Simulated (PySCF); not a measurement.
Intended: F4Se, charge +1, doublet, at a GFN2-xTB geometry (a state made from the parent by changing its charge; the spin is typed, not shown lowest), M06L/STO-3G (PySCF).

The PySCF input:
```python
from pyscf import gto, scf, dft

mol = gto.M(
    atom='''
Se    0.001759    0.000731    0.275805
F     0.733330    1.013486   -0.796471
F     1.483986   -1.077010    0.261507
F    -0.743397   -1.017666   -0.781672
F    -1.480565    1.078430    0.274707
''',
    basis='sto-3g',
    charge=2,
    spin=1,
    verbose=4,
)

mf = dft.UKS(mol)
mf.xc = 'm06l'
mf.kernel()
```

The log (banner, timings and long lists left out):

```
Traceback (most recent call last):
  File "input.py", line 3, in <module>
  File "site-packages/pyscf/gto/mole.py", line 119, in M
  File "site-packages/pyscf/gto/mole.py", line 2604, in build
  File "site-packages/pyscf/gto/mole.py", line 2392, in nelec
RuntimeError: Electron number 68 and spin 1 are not consistent
Note mol.spin = 2S = Nalpha - Nbeta, not 2S+1
```

Problem. Diagnose this run.

Solution. The charge was typed as 2. The program stops before any SCF cycle: `RuntimeError: Electron number 68 and spin 1 are not consistent`. Mend: charge=1.
```diff
     basis='sto-3g',
-    charge=2,
+    charge=1,
     spin=1,
```
The mended run converges to -2768.04026 Eh.
